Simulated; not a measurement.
All-electron atom: Fm4+ in [Rn] 5f9 6f1 (not the ground configuration). Method: Dirac Kohn-Sham, PBEsol, spin-unpolarised, spherical densities, finite nucleus; open shells fill j = l - 1/2 first; Fermi nuclear charge, rms radius 5.89 fm (estimated from 0.836 A^(1/3) + 0.57 fm); computed with a radial shooting solver on a logarithmic mesh with Libxc functionals.

X-ray form factor f0, the Fourier transform of the density (f0(0) = 96):

| sin(theta)/lambda (1/angstrom) | f0 (electrons) |
|---|---|
| 0.05 | 95.006 |
| 0.1 | 92.385 |
| 0.15 | 88.789 |
| 0.2 | 84.650 |
| 0.25 | 80.231 |
| 0.3 | 75.765 |
| 0.4 | 67.443 |
| 0.5 | 60.452 |
| 0.6 | 54.720 |
| 0.8 | 45.877 |
| 1 | 39.280 |
| 1.25 | 32.980 |
| 1.5 | 27.955 |
| 2 | 20.404 |

Time and hardware: the calculation behind this needed 0.28 s of wall time on one thread of Arm Neoverse N1. The host was shared with other jobs, which can slow a run.
